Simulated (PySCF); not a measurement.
Isomers of C4H8Si and their computed core-level spectra.

Method: PySCF, delta-SCF UKS SCAN, pcX-2 on the ionised atom, pcseg-1 elsewhere, spin-free X2C. Geometries: GFN2-xTB; isolated species, one conformer each.

Line lists (1s up to Mg, 2p3/2 beyond; areas count atoms within a level, one atom standing for each set equivalent by bonding):
1. C 1s: 289.89 (area 1), 290.60 (area 2), 290.97 (area 1) eV; Si 2p3/2: 106.34 eV
2. C 1s: 289.39 (area 1), 290.03 (area 1), 290.14 (area 1), 290.29 (area 1) eV; Si 2p3/2: 106.50 eV
3. C 1s: 289.71 (area 2), 290.11 (area 1), 290.14 (area 1) eV; Si 2p3/2: 106.29 eV
4. C 1s: 289.98 (area 1), 290.46 (area 1), 290.63 (area 1), 290.65 (area 1) eV; Si 2p3/2: 106.70 eV

Structures:
A. `C([SiH3])C1C=C1`
B. `[SiH3]CC1=CC1`
C. `C=C[SiH]1CC1`
D. `C=C[C@H]1C[SiH2]1`

Problem. Which list belongs to which compound?

Solution. 
- 1 = A: another candidate has the same counts of sites, so positions decide. C 1s: 289.89 sp3 carbon bound to silicon, 290.60 alkene CH carbon (×2), 290.97 allylic carbon; Si 2p3/2: 106.34 SiH3 silicon.
- 2 = D: another candidate has the same counts of sites, so positions decide. C 1s: 289.39 terminal =CH2 carbon, 290.03 sp3 carbon bound to silicon, 290.14 sp3 carbon bound to silicon, 290.29 alkene CH carbon; Si 2p3/2: 106.50 SiH2 silicon.
- 3 = C: another candidate has the same counts of sites, so positions decide. C 1s: 289.71 sp3 carbon bound to silicon (×2), 290.11 terminal =CH2 carbon, 290.14 alkene CH carbon; Si 2p3/2: 106.29 SiH silicon.
- 4 = B: another candidate has the same counts of sites, so positions decide. C 1s: 289.98 alkene CH carbon, 290.46 allylic carbon, 290.63 sp3 carbon bound to silicon, 290.65 fully substituted alkene carbon; Si 2p3/2: 106.70 SiH3 silicon.

For 2p shells one spin-free hole was relaxed; a mean-field spin–orbit operator and the ground-state splitting of the three 2p orbitals were then diagonalised within the shell. The shell's mean is (2 × 2p3/2 + 2p1/2)/3, and the degeneracies 2j + 1 give areas of 2:1. 2 of these hole states are spin-contaminated (⟨S²⟩ up to 0.86, against 0.75; counted from 0.85) and less certain.

Time and hardware: 4 timed runs behind this (inputs of 13 atoms) needed 40 to 78 s of wall time each, on one thread of various Arm Neoverse and Intel Xeon processors. The hosts were shared, so the times are rough.
